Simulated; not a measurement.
A nudged elastic band was laid between two geometries of C2H8BN (12 atoms, charge 0, multiplicity 1).

The calculation used an electronic-structure code, RKS r2SCAN/def2-mTZVP.

| Quantity | Value |
| --- | --- |
| movable images | 5 |
| climbing image | yes |
| spring | 5.0 eV/Å² |
| optimiser | quadratic models (default) |
| start path | through a guess of the saddle point |
| force threshold | 0.03 eV/Å |
| iteration limit | 60 |
| end points | relaxed |

Image 0:

```xyz
12
Properties=species:S:1:pos:R:3
B -0.260 -0.611 0.254
C 0.767 -1.696 0.737
N 0.157 0.613 -0.268
C -0.680 1.704 -0.738
H 1.150 0.809 -0.336
H -1.447 -0.797 0.321
H 0.607 -2.647 0.214
H 0.619 -1.925 1.799
H 1.818 -1.419 0.604
H -0.528 2.614 -0.147
H -0.478 1.943 -1.788
H -1.726 1.410 -0.650
```

Image 6:

```xyz
12
Properties=species:S:1:pos:R:3
B -1.892 -0.214 0.229
C 1.664 -1.630 0.628
N -1.379 0.797 -0.268
C -0.790 1.942 -0.832
H 1.393 -0.686 0.156
H -2.379 -1.169 0.698
H 1.162 -2.448 0.112
H 1.350 -1.612 1.672
H 2.743 -1.774 0.575
H -0.530 2.674 -0.059
H 0.128 1.690 -1.373
H -1.470 2.430 -1.538
```

Question: Which bonds break or form, and what moves?

Answer: Bonds broken: B1–C2, N3–H5. Bonds formed: C2–H5. C2H8BN becomes CH4 + CH4BN.

Question: What energy profile does the band end with?

Answer: The forces met the threshold. The highest image is number 2 of 0 to 6, 3.44 eV above the first end and 2.15 eV above the last; the last end lies 1.29 eV above the first. Neighbouring images differ by up to 2.7 eV, so the band resolves the path poorly. A vibrational analysis at the climbing image gives one clearly imaginary mode, 1384i cm⁻¹: a first-order saddle point. The orbitals stay closed-shell, which can raise the energy where a bond breaks towards radicals; this wasn't checked here.

```
image  path coordinate (Å)  energy (eV)  B1–C2 (Å)  N3–H5 (Å)  C2–H5 (Å)
    0                 0.00         0.00       1.57       1.01       2.75
    1                 0.82         0.74       1.61       1.02       2.09
    2                 1.64         3.44       1.82       1.43       1.31
    3                 2.60         2.14       2.50       2.05       1.09
    4                 3.56         1.38       3.03       2.71       1.09
    5                 4.51         1.29       3.64       3.27       1.09
    6                 5.47         1.29       3.85       3.17       1.09
```

Question: What is the geometry of the highest image?

Answer: 
```xyz
12
Properties=species:S:1:pos:R:3:forces:R:3
B -0.487 -0.489 0.217 -0.01 0.00 -0.02
C 0.931 -1.534 0.672 0.00 0.00 0.00
N -0.017 0.657 -0.289 -0.01 0.01 0.01
C -0.693 1.822 -0.799 0.01 -0.01 0.00
H 0.919 -0.341 0.137 0.01 0.00 0.01
H -1.499 -1.077 0.472 0.00 0.00 0.00
H 0.720 -2.421 0.075 0.00 0.00 0.00
H 0.708 -1.694 1.726 0.00 0.00 0.00
H 2.019 -1.374 0.612 0.00 0.00 0.00
H -0.453 2.701 -0.191 0.00 0.00 0.00
H -0.363 2.042 -1.820 0.00 0.00 0.00
H -1.786 1.707 -0.812 0.00 0.00 0.00
```

Run time: 2.4 min on 2 threads of Intel(R) Xeon(R) Platinum 8488C (Sapphire Rapids), on a shared host, peak memory 0.22 GiB.
